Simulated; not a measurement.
Program: an electronic-structure code.

Input file:

```yaml
crystal:
  periodic: [false, false, false]
  atoms:
    - { symbol: Ga, position_ang: [0.098795, 0.488194, -0.214969] }
    - { symbol: O, position_ang: [-0.180697, -0.302218, 1.755916] }
    - { symbol: H, position_ang: [-1.110842, -0.44333, 1.385459] }
    - { symbol: O, position_ang: [1.445404, -0.33892, -1.078174] }
    - { symbol: H, position_ang: [2.304084, 0.054104, -0.837156] }
    - { symbol: "N", position_ang: [-1.694846, -0.076421, -0.39911] }
    - { symbol: H, position_ang: [-2.352659, 0.684067, -0.613338] }
    - { symbol: H, position_ang: [-1.846551, -0.813152, -1.098615] }
    - { symbol: F, position_ang: [0.296944, 2.166789, 0.378611] }
    - { symbol: H, position_ang: [-0.252032, 0.501985, 2.311775] }
basis:
  gaussian: { orbitals: def2-SVP }
hamiltonian:
  xc: pbe
neb:
  order_check: false
  images: 7
  f_tol: 0.05
  max_iterations: 6
  final_atoms:
    - { symbol: Ga, position_ang: [0.16374223, 0.63665895, -0.10802029] }
    - { symbol: O, position_ang: [-0.17062402, -0.25268695, 1.80363628] }
    - { symbol: H, position_ang: [-1.06786053, -0.44276368, 1.3801081] }
    - { symbol: O, position_ang: [1.76149099, 0.1533801, -0.78432518] }
    - { symbol: H, position_ang: [1.69058447, -0.64812944, -1.33376844] }
    - { symbol: "N", position_ang: [-1.55106812, -0.10598879, -0.44301737] }
    - { symbol: H, position_ang: [-1.60773312, -0.84033713, -1.15883581] }
    - { symbol: H, position_ang: [-2.24970115, 0.60709893, -0.68891493] }
    - { symbol: F, position_ang: [0.06058549, 2.29883933, 0.52983435] }
    - { symbol: H, position_ang: [-0.32181624, 0.51502669, 2.39370228] }
  initial_path:
    images:
      - { positions_ang: [[0.098795, 0.488194, -0.214969], [-0.180697, -0.302218, 1.755916], [-1.110842, -0.44333, 1.385459], [1.445404, -0.33892, -1.078174], [2.304084, 0.054104, -0.837156], [-1.694846, -0.076421, -0.39911], [-2.352659, 0.684067, -0.613338], [-1.846551, -0.813152, -1.098615], [0.296944, 2.166789, 0.378611], [-0.252032, 0.501985, 2.311775]] }
      - { positions_ang: [[0.0773569, 0.37681677, -0.16556456], [-0.13332186, -0.2764915, 1.84416642], [-1.05294479, -0.47746261, 1.63987244], [1.47431626, -0.19114938, -1.03143139], [2.20997355, -0.12262913, -0.9152102], [-1.68420481, -0.04854844, -0.54752497], [-2.33002823, 0.30506094, -0.70836047], [-1.87416064, -0.38538451, -1.20591959], [0.21457503, 2.08926976, 0.48988077], [-0.19396141, 0.65161611, 2.19049056]] }
      - { positions_ang: [[0.05591879, 0.26543954, -0.11616012], [-0.08594672, -0.250765, 1.93241683], [-0.99504758, -0.51159522, 1.89428588], [1.50322852, -0.04337877, -0.98468878], [2.1158631, -0.29936226, -0.99326439], [-1.67356361, -0.02067587, -0.69593995], [-2.30739746, -0.07394512, -0.80338294], [-1.90177027, 0.04238297, -1.31322418], [0.13220606, 2.01175051, 0.60115054], [-0.13589082, 0.80124722, 2.06920612]] }
      - { positions_ang: [[0.03448069, 0.1540623, -0.06675568], [-0.03857158, -0.22503849, 2.02066725], [-0.93715037, -0.54572783, 2.14869932], [1.53214077, 0.10439185, -0.93794618], [2.02175265, -0.47609538, -1.07131859], [-1.66292242, 0.00719669, -0.84435492], [-2.28476669, -0.45295118, -0.89840541], [-1.92937991, 0.47015046, -1.42052878], [0.04983709, 1.93423127, 0.71242031], [-0.07782023, 0.95087833, 1.94792169]] }
      - { positions_ang: [[0.01304258, 0.04268507, -0.01735124], [0.00880356, -0.19931199, 2.10891766], [-0.87925316, -0.57986045, 2.40311276], [1.56105303, 0.25216246, -0.89120357], [1.9276422, -0.65282851, -1.14937279], [-1.65228123, 0.03506926, -0.9927699], [-2.26213592, -0.83195725, -0.99342789], [-1.95698954, 0.89791794, -1.52783337], [-0.03253189, 1.85671203, 0.82369008], [-0.01974964, 1.10050943, 1.82663725]] }
      - { positions_ang: [[0.0507175, 0.19117854, -0.0400185], [-0.03605334, -0.21265573, 2.03259732], [-0.926405, -0.54558626, 2.1473616], [1.61116252, 0.22746687, -0.86448397], [1.86837777, -0.65165374, -1.1954717], [-1.62697795, -0.00019525, -0.85533177], [-2.09853522, -0.83405222, -1.03477987], [-2.03016744, 0.82521319, -1.31810376], [-0.00925254, 1.96724385, 0.75022615], [-0.09526629, 0.95413875, 1.96840351]] }
      - { positions_ang: [[0.08839241, 0.33967201, -0.06268577], [-0.08091023, -0.22599947, 1.95627697], [-0.97355685, -0.51131207, 1.89161043], [1.66127201, 0.20277128, -0.83776437], [1.80911334, -0.65047898, -1.24157061], [-1.60167468, -0.03545977, -0.71789363], [-1.93493452, -0.83614719, -1.07613185], [-2.10334535, 0.75250843, -1.10837415], [0.0140268, 2.07777568, 0.67676222], [-0.17078294, 0.80776806, 2.11016977]] }
      - { positions_ang: [[0.12606732, 0.48816548, -0.08535303], [-0.12576712, -0.23934321, 1.87995663], [-1.02070869, -0.47703788, 1.63585927], [1.7113815, 0.17807569, -0.81104478], [1.7498489, -0.64930421, -1.28766953], [-1.5763714, -0.07072428, -0.5804555], [-1.77133382, -0.83824216, -1.11748383], [-2.17652325, 0.67980368, -0.89864454], [0.03730615, 2.1883075, 0.60329828], [-0.24629959, 0.66139738, 2.25193602]] }
      - { positions_ang: [[0.16374223, 0.63665895, -0.10802029], [-0.17062402, -0.25268695, 1.80363628], [-1.06786053, -0.44276368, 1.3801081], [1.76149099, 0.1533801, -0.78432518], [1.69058447, -0.64812944, -1.33376844], [-1.55106812, -0.10598879, -0.44301737], [-1.60773312, -0.84033713, -1.15883581], [-2.24970115, 0.60709893, -0.68891493], [0.06058549, 2.29883933, 0.52983435], [-0.32181624, 0.51502669, 2.39370228]] }
  n_images: 5
```

Launched with:

```bash
$ dft run input.yaml --threads 4 --pin off --max-ram 5120MiB --backend cpu --events-out ev --progress --plain --runs-dir out
```

Problem. What happens when this is run?

Solution. The program refused the input.

```
Error: YAML parse error: error: line 45 column 3: unknown field `n_images`, expected one of images, spring, climbing, order_check, relax_end_points, f_tol, exx_force_gate, max_iterations, max_displacement, density_extrapolation, optimiser, initial_path, freeze_fraction, magnetization_jump, magnetization_bend, levels_near_fermi, parallel_images, constraints, final_atoms
  --> <input>:45:3
   |
43 |       - { positions_ang: [[0.12606732, 0.48816548, -0.08535303], [-…
44 |       - { positions_ang: [[0.16374223, 0.63665895, -0.10802029], [-…
45 |   n_images: 5
   |   ^ unknown field `n_images`, expected one of images, spring, climbing, order_check, relax_end_points, f_tol, exx_force_gate, max_iterations, max_displacement, density_extrapolation, optimiser, initial_path, freeze_fraction, magnetization_jump, magnetization_bend, levels_near_fermi, parallel_images, constraints, final_atoms
```

The PBE/def2-SVP path search behind this (10 atoms in its input) lasted 0.02 s of wall time on 4 threads of AMD EPYC 9R45 (Zen 5). The host was shared, so the time is rough. The program was a development build.
